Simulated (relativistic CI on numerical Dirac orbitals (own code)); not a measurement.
Radial Dirac CI calculation of Cm71+: levels, rates and radial parameters.

Command:

```sh
python run_levels.py task.json out
```

Input:

```
atom Cm  Z=96  charge=71  electrons=25
nucleus A=247  rms_radius_fm=5.8153
hamiltonian dirac-coulomb  breit=on  qed=on  c_scale=1
orbitals kli  potential=per-configuration
slater_scale 1
correlation none
mixing on
configurations
  [Ar] 3d7
  [Ne] 3s2 3p5 3d8
  [Ne] 3s2 3p4 3d9
  [Ne] 3s 3p6 3d8
  [Ne] 3p6 3d9
  [Ne] 3s 3p5 3d9
  [Ar] 3d6 4s
  [Ar] 3d6 4p
  [Ne] 3s2 3p4 3d8 4s
  [Ar] 3d6 4d
  [Ne] 3s2 3p5 3d7 4s
  [Ne] 3s2 3p4 3d8 4p
  [Ar] 3d6 4f
  [Ne] 3s2 3p4 3d8 4d
  [Ne] 3s2 3p5 3d7 4p
  [Ne] 3s 3p5 3d8 4s
  [Ar] 3d5 4s2
  [Ne] 3s2 3p5 3d7 4d
  [Ne] 3s 3p5 3d8 4p
  [Ar] 3d5 4s 4p
  [Ne] 3s 3p6 3d7 4s
  [Ar] 3d6 5s
  [Ne] 3p6 3d8 4s
  [Ne] 3p6 3d8 4p
  [Ne] 3p6 3d8 4d
  [Ne] 3s 3p6 3d6 4s2
  [Ne] 3p6 3d7 4s2
end
```

Hardware: one thread of Neoverse-V2, on a shared host. Rates were computed among at most 500 levels.

(1) How large is the problem, and how long does it take?

Results:

(1) 5971 determinants at the lowest M give 5971 levels; 189 SCF iterations in all; about 5.3 s of CPU and 0.28 GiB at the peak.
